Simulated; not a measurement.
Problem. Isoelectronic series with 3 electrons, each ion in its NIST ground configuration. Calculated with a radial shooting solver on a logarithmic mesh with Libxc functionals: scalar-relativistic Kohn-Sham, BLYP, spin-unpolarised, spherical densities, point nucleus. Total energies (hartree) and orbital eigenvalues (eV):

ion,configuration,E (hartree),2s,1s
Li,[He] 2s1,-7.47581,-2.7541,-52.0657
O5+,[He] 2s1,-64.22826,-125.9519,-656.0573
Al10+,[He] 2s1,-177.51788,-420.3450,-1943.799
Ar15+,[He] 2s1,-347.82602,-887.2582,-3920.295
V20+,[He] 2s1,-575.87873,-1529.184,-6593.812
Ni25+,[He] 2s1,-862.66377,-2349.585,-9975.696
As30+,[He] 2s1,-1209.45301,-3352.966,-14080.61
Sr35+,[He] 2s1,-1617.83156,-4544.983,-18926.89
Tc40+,[He] 2s1,-2089.73585,-5932.582,-24536.93
Cd45+,[He] 2s1,-2627.50289,-7524.187,-30937.80
I50+,[He] 2s1,-3233.93394,-9329.937,-38161.95
Ce55+,[He] 2s1,-3912.3771,-11362.00,-46248.17
Eu60+,[He] 2s1,-4666.8351,-13634.97,-55242.82
Er65+,[He] 2s1,-5502.1078,-16166.44,-65201.46
Ta70+,[He] 2s1,-6423.9824,-18977.66,-76191.03
Pt75+,[He] 2s1,-7439.4935,-22094.61,-88292.84
Bi80+,[He] 2s1,-8557.2845,-25549.30,-101606.7
Np90+,[He] 2s1,-11145.6614,-33643.14,-132400.4
Cf95+,[He] 2s1,-12647.5940,-38399.70,-150240.8

Estimate the row of Ra85+ ([He] 2s1).

Solution. E (hartree) -9788.1232; 2s -29381.81; 1s -116256.8.

Time and hardware: 20 timed runs behind this took 0.03 to 0.05 s of wall time each (median 0.04 s), on one thread (processor not recorded).
